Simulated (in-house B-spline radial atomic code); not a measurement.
Ionisation energies with and without relativity, with size and susceptibility from the Dirac run. Dirac energy differences include first-order Breit, QED and recoil terms. NIST's values go from ground level to ground level; the uncertainty of those that are theory runs from under 0.1 % in few-electron ions to several per cent in heavy many-electron ones. Computed with a radial B-spline atomic code at the basis-set limit: non-relativistic Hartree-Fock and Dirac-Hartree-Fock, averages of the configuration (point nuclei without relativity, finite nuclei with it).

```csv
ion,configuration,configuration after,ionisation non-relativistic (eV),ionisation Dirac Breit and QED (eV),tabulated value (eV),radius at density 0.001 (bohr),diamagnetic susceptibility (10⁻⁶ cm³/mol)
B2+,[He] 2s1,1s2,37.82,37.82,37.93059,2.865,-2.7008
N2+,[He] 2s2 2p1,[He] 2s2,47.17,47.16,47.4453,2.674,-3.9315
V2+,[Ar] 3d3,[Ar] 3d2,?,?,?,?,?
Xe2+,[Kr] 4d10 5s2 5p4,[Kr] 4d10 5s2 5p3,?,?,?,?,?
Ce2+,[Xe] 4f2,[Xe] 4f1,20.36,17.23,20.1974,3.665,-34.229
Pm2+,[Xe] 4f5,[Xe] 4f4,22.73,19.23,22.44,3.537,-32.531
Pu2+,[Rn] 5f6,[Rn] 5f5,24.71,18.26,21.1,3.731,-44.876
```

Task: Fill in the row of V2+.

Result: ionisation non-relativistic (eV): 27.34; ionisation Dirac Breit and QED (eV): 27.18; tabulated value (eV): 29.3111; radius at density 0.001 (bohr): 3.092; diamagnetic susceptibility (10⁻⁶ cm³/mol): -13.089.

Task: Fill in the row of Xe2+.

Result: ionisation non-relativistic (eV): 30.67; ionisation Dirac Breit and QED (eV): 30.84; tabulated value (eV): 31.05; radius at density 0.001 (bohr): 3.886; diamagnetic susceptibility (10⁻⁶ cm³/mol): -34.281.

Cost: 28 timed runs behind this took 0.02 to 2.2 s of wall time each (median 0.2 s), on one thread (processor not recorded).
